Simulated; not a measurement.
Input (wB97X-V/def2-TZVPD):

Input:
```yaml
crystal:
  periodic: [false, false, false]
  atoms:
    - {symbol: Ge, position_ang: [-0.01667653, -0.02374786, -0.02936325]}
    - {symbol: H, position_ang: [0.55173632, -0.94519677, 1.07018852]}
    - {symbol: H, position_ang: [-1.12441123, 0.88709926, 0.54024778]}
    - {symbol: H, position_ang: [1.10632396, 0.81802910, -0.67081224]}
basis:
  gaussian:
    orbitals: def2-TZVPD
hamiltonian:
  xc: {name: wB97X-V}
total_charge: -1
```

End of the output:

```
integrals: 0.03 GiB planned
567 factors; their error is unknown
integrals: 0.06 GiB planned
181 factors; integrals over basis functions are off by at most 1.1e-5 eV
mean field: 0.27 GiB planned
mean field evaluation 1: about -56560.3000 eV, gradient 2.4e1 eV
mean field evaluation 2: about -56560.5520 eV, gradient 2.5e1 eV
mean field evaluation 4: about -56560.9365 eV, gradient 4.1e-1 eV
mean field evaluation 8: about -56561.0942 eV, gradient 1.2e-1 eV
mean field evaluation 16: about -56561.0943 eV, gradient 5.3e-5 eV
mean field -56561.09433179 eV, -2078.5818782066 hartree, gradient 5.3e-5 eV, S^2 0.000000; 0 other end points of the search recorded, 0 dependent functions left out
reference -56561.09433013 eV, -2078.5818781454 hartree; 18, 18 occupied and 63, 63 virtual orbitals, 567 factors
Total energy: -56561.09433013 eV, -2078.5818781454 hartree
```

This state (charge -1, singlet) is run at the relaxed geometry of the species with charge 0 and multiplicity 2.
